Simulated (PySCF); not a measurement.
C₅H₁₁OSi (doublet state).
Cartesian coordinates in Å at the GFN2-xTB level; atoms count from 1:
```
atom  x, y, z in Å
C1    -1.4884   -0.1677   -1.1893
C2    -0.6026    0.5154   -0.1451
O3    -0.3779    1.8674   -0.4858
C4    -1.0880    0.3487    1.3112
C5     0.0799   -0.6179    1.5659
C6     0.6262   -0.2813    0.2157
Si7    2.2863   -0.4063   -0.5726
H8    -2.4207    0.3839   -1.2921
H9    -1.7046   -1.1894   -0.8909
H10   -0.9773   -0.1868   -2.1507
H11    0.0605    1.8979   -1.3430
H12   -1.0025    1.2817    1.8610
H13   -2.0899   -0.0578    1.4274
H14   -0.2261   -1.6624    1.6709
H15    0.7319   -0.3789    2.4083
H16    3.1402    0.7653   -0.3203
H17    2.9539   -1.6020   -0.0557
H18    2.0904   -0.5036   -2.0266
```

The hyperfine couplings belong to this conformer and change with its torsions.

As a line formula: `C[C@@]1(O)CC[C]1[SiH3]` [radical].

The calculation used UKS B3LYP, pcH-1 on C H O Si, non-relativistic, mean-field spin-orbit, GIAO (PySCF 2.14.0). One conformer (not necessarily the lowest) at the GFN2-xTB geometry, without solvent, vibrations or thermal averaging. The geometry wasn't refined by DFT: couplings that depend on bond lengths, twists or pyramidal angles can differ widely from those at the functional's own minimum. No stability test was run, so a lower SCF solution isn't excluded.

The Mulliken spin populations are largest on C6 (+0.97) and C5 (-0.09). No atom but C6 exceeds +0.15. The positive populations add up to 1.19 and the negative ones to -0.19, together 2S = 1. The angles at C6 add up to 358.5°, so it is planar.

How do the β-proton couplings of this frozen conformer go with θ, the angle between the C–H bond and the normal to the plane of the spin centre's three neighbours, both seen down the bond from centre to carbon?

```tsv
β H	on	centre	θ (°)	cos²θ	a (G)
H14	C5	C6	14	0.94	+41.26
H15	C5	C6	41	0.57	+32.85
```

Couplings in gauss use g_iso = 2.0025.

Run time: the PySCF run behind this (18 atoms in its input) took 95 s (wall time) on one thread of Arm Neoverse V1, with a peak memory of 0.97 GiB. The host was shared, so the time is rough.
